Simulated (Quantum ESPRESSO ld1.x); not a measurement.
Values are calculated unless marked as measured or tabulated.
All-electron atom: the californium ion Cf52+ in [Kr] 4d10. Level of theory: scalar-relativistic Kohn-Sham, revPBE, spin-unpolarised, spherical densities, point nucleus (ld1.x of Quantum ESPRESSO 7.5). Some entries of the table are withheld. Estimate them.

orbital  occ.  eigenvalue (hartree)  <r> (bohr)
1s          2                   (1)     0.01236
2s          2                   (2)     0.05189
2p          6              -869.487         (3)
3s          2                   (4)      0.1333
3p          6              -290.237         (5)
3d         10                   (6)      0.1264
4s          2              -149.939      0.2724
4p          6              -132.138      0.2900
4d         10              -117.039      0.2902

Answer. 
(1) 1s eigenvalue (hartree): -5087.33
(2) 2s eigenvalue (hartree): -1052.01
(3) 2p <r> (bohr): 0.04936
(4) 3s eigenvalue (hartree): -340.402
(5) 3p <r> (bohr): 0.1387
(6) 3d eigenvalue (hartree): -251.951

Cost: the calculation behind this took 0.8 s of wall time on one thread of Intel Xeon at 2.6 GHz. The host was shared, so the time is rough.
